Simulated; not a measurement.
Cf, configuration [Rn] 5f9 6d1 7s2 (not the ground configuration). All-electron calculation, scalar-relativistic Kohn-Sham, PBEsol, spin-polarised, spherical densities, finite nucleus; open shells are filled with parallel spins first (spin-orbit coupling, left out, can overturn this in heavy ions); Fermi nuclear charge, rms radius 5.84 fm (estimated from 0.836 A^(1/3) + 0.57 fm). Program: a radial shooting solver on a logarithmic mesh with Libxc functionals.

Unscreened Slater integrals over Kohn-Sham orbitals (hartree). They are taken over the spin-up orbitals.

integral      value
F0(6d,6d)   0.29887
F2(6d,6d)   0.14839
F4(6d,6d)  0.095512
F0(6d,7s)   0.26560
G2(6d,7s)   0.10984
F0(6d,5f)   0.39027
F2(6d,5f)   0.10827
F4(6d,5f)  0.054202
G1(6d,5f)  0.057373
G3(6d,5f)  0.042372
G5(6d,5f)  0.031726
F0(6d,6p)   0.37319
F2(6d,6p)   0.15684
G1(6d,6p)   0.16044
G3(6d,6p)  0.099212
F0(7s,7s)   0.24689
F0(7s,5f)   0.31503
G3(7s,5f)  0.015760
F0(7s,6p)   0.30559
G1(7s,6p)  0.029177
F0(5f,5f)   0.80432
F2(5f,5f)   0.39709
F4(5f,5f)   0.25866
F6(5f,5f)   0.18971
F0(5f,6p)   0.63141
F2(5f,6p)   0.27555
G2(5f,6p)   0.17853
G4(5f,6p)   0.13177
F0(6p,6p)   0.55647
F2(6p,6p)   0.30315

Derived for the open shells (J is the average intra-shell exchange parameter used in DFT+U). 5f: F4/F2 = 0.651, F6/F2 = 0.478, J = (286 F2 + 195 F4 + 250 F6)/6435 = 0.03286 hartree. 6d: Racah B = F2/49 - 5 F4/441 = 0.001946 hartree, C = 35 F4/441 = 0.007580 hartree, C/B = 3.90, F4/F2 = 0.644, J = (F2 + F4)/14 = 0.01742 hartree.

The calculation behind this took 0.39 s (wall time) on one thread (processor not recorded).
